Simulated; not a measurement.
Results of a calculation; reference values are marked as such.
Species: Lr54+. Configuration: [Kr] 4d10 4f3.

Level of theory: Dirac Kohn-Sham, exchange-only PBE, spin-unpolarised, spherical densities, finite nucleus; open shells fill j = l - 1/2 first; Fermi nuclear charge, rms radius 5.95 fm (estimated from 0.836 A^(1/3) + 0.57 fm) (a radial shooting solver on a logarithmic mesh with Libxc functionals).

Energy parts (eV):
total: -970518.88
kinetic: 1293520.80
electron-nucleus: -2457559.16
Hartree: 206495.48
exchange: -12975.99

Orbitals (lengths in bohr, moments of r in powers of bohr):
orbital  occ.  eigenvalue (eV)      <r^2>  small-component weight
1s1/2       2        -155961.4  0.0001871                1.67e-01
2s1/2       2        -32637.03   0.002699                4.03e-02
2p1/2       2        -31741.53   0.001799                4.06e-02
2p3/2       4        -24908.60   0.002951                3.25e-02
3s1/2       2        -10472.99    0.01740                1.42e-02
3p1/2       2        -10055.94    0.01538                1.42e-02
3p3/2       4        -8413.144    0.02114                1.18e-02
3d3/2       4        -7767.846    0.01561                1.17e-02
3d5/2       6        -7458.817    0.01709                1.12e-02
4s1/2       2        -4541.632    0.07269                5.96e-03
4p1/2       2        -4348.306    0.07050                5.88e-03
4p3/2       4        -3833.064    0.08982                5.06e-03
4d3/2       4        -3536.335    0.08343                4.87e-03
4d5/2       6        -3440.202    0.08861                4.69e-03
4f5/2       3        -3080.083    0.07160                4.35e-03
4f7/2       0        -3049.901    0.07364                4.28e-03
5s1/2       0        -2500.219     0.2251                2.99e-03
5p1/2       0        -2407.497     0.2265                2.93e-03
5p3/2       0        -2198.129     0.2718                2.64e-03

The highest occupied level is 4f5/2 at -3080.1 eV. For comparison, the ionisation energy in NIST's Atomic Spectra Database is 3060 eV (theoretical). In exact Kohn-Sham theory the highest level is minus the ionisation energy, but local and semilocal functionals leave it too shallow, through self-interaction and a potential that decays too fast; potentials with the right tail come closer. The electron density at the nucleus is 1.571e+07 e/bohr^3.

Beside tabulated values, note that spin-unpolarised runs miss the spin-polarisation part of the exchange energy of open shells.

Timing: the calculation behind this needed 0.1 s on one thread (processor not recorded).
